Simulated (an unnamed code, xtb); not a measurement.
Species: InCl2 (charge 0, doublet). It need not be the lowest isomer of its formula. SMILES: [Cl][In][Cl]

Atoms: In1, Cl2, Cl3. Bonds: In1-Cl2, In1-Cl3.

Optimised bond lengths (Å) and angles (degrees) at several levels: GFN-FF with xtb; GFN2-xTB with xtb; HF/def2-TZVP with the unnamed code; PBE/def2-TZVP with the unnamed code; r2SCAN/def2-TZVP with the unnamed code; B3LYP-D3(BJ)/def2-TZVP with the unnamed code; PBE0/def2-TZVP with the unnamed code.

```
coordinate   GFN-FF  GFN2-xTB  HF/def2-TZVP  PBE/def2-TZVP  r2SCAN/def2-TZVP  B3LYP-D3(BJ)/def2-TZVP  PBE0/def2-TZVP
-----------  ------  --------  ------------  -------------  ----------------  ----------------------  --------------
In1-Cl2       2.308     2.406         2.350          2.387               ___                   2.386           2.353
Cl2-In1-Cl3   180.0     115.8         116.1          121.4               ___                   119.9           119.8
```

Task: Some entries are withheld; supply them.

Result: 
- In1-Cl2, r2SCAN/def2-TZVP: 2.356
- Cl2-In1-Cl3, r2SCAN/def2-TZVP: 118.3
